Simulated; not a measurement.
Values are calculated unless marked as measured or tabulated.
All-electron atom: the neptunium ion Np2+ in [Hg] 5f5 6p4 6d2 (not the ground configuration).

Code: a radial shooting solver on a logarithmic mesh with Libxc functionals. Model: scalar-relativistic Kohn-Sham, r2SCAN, spin-polarised, spherical densities, finite nucleus; open shells are filled with parallel spins first (spin-orbit coupling, left out, can overturn this in heavy ions); meta-GGA in the generalised Kohn-Sham scheme; Fermi nuclear charge, rms radius 5.7436 fm.

Energy parts (eV):
| part | energy |
|---|---|
| total | -782320.94 |
| kinetic | 923022.75 |
| electron-nucleus | -1981695.16 |
| Hartree | 289449.90 |
| exchange-correlation | -13098.42 |

Orbitals (lengths in bohr, moments of r in powers of bohr; <r^-3> diverges for s and p1/2):
orbital  occ.  eigenvalue (eV)   <1/r>      <r^2>  <r^-3>
1s up       1        -119172.4   125.0  0.0002541       -
1s down     1        -119172.3   125.0  0.0002541       -
2s up       1        -22424.48   29.49   0.003788       -
2s down     1        -22424.41   29.49   0.003788       -
2p up       3        -18571.30   24.49   0.003405   49760
2p down     3        -18571.19   24.49   0.003405   49760
3s up       1        -5708.139   10.87    0.02423       -
3s down     1        -5707.428   10.87    0.02423       -
3p up       3        -4637.462   9.467    0.02610   12150
3p down     3        -4636.708   9.467    0.02609   12150
3d up       5        -3719.027   8.762    0.02178    1333
3d down     5        -3718.416   8.763    0.02178    1333
4s up       1        -1483.474   4.743     0.1116       -
4s down     1        -1483.011   4.741     0.1116       -
4p up       3        -1132.548   4.169     0.1304    3212
4p down     3        -1132.205   4.167     0.1305    3209
4d up       5        -782.1005   3.763     0.1424   322.4
4d down     5        -781.6879   3.762     0.1423   322.1
4f up       7        -413.3132   3.416     0.1413   72.16
4f down     7        -412.5925   3.417     0.1411   72.15
5s up       1        -344.2053   2.130     0.4809       -
5s down     1        -341.8211   2.138     0.4783       -
5p up       3        -235.9627   1.838     0.6116   753.5
5p down     3        -232.8482   1.847     0.6069   762.2
5d up       5        -121.7794   1.527     0.8524   62.00
5d down     5        -117.7731   1.540     0.8398   63.22
6s up       1         -67.4181  0.9119      2.331       -
6s down     1         -61.2808  0.9146      2.334       -
6p up       3         -41.0429  0.7334      3.459   124.9
6p down     1         -34.9903  0.7262      3.544   122.2
5f up       5         -19.9390  0.9650      2.310   6.173
6d up       2         -16.3062  0.4969      7.419   6.217
5f down     0         -14.4366  0.9772      2.339   6.437
6d down     0         -11.4230  0.4544      9.202   4.974

The highest occupied level is 6d up at -16.306 eV. Spin moment in Bohr magnetons: 9.

Run on one thread of a shared host, so times are rough (Arm Neoverse N1): 0.43 s of CPU time, 0.43 s wall, 13 iterations on 2299 mesh points.
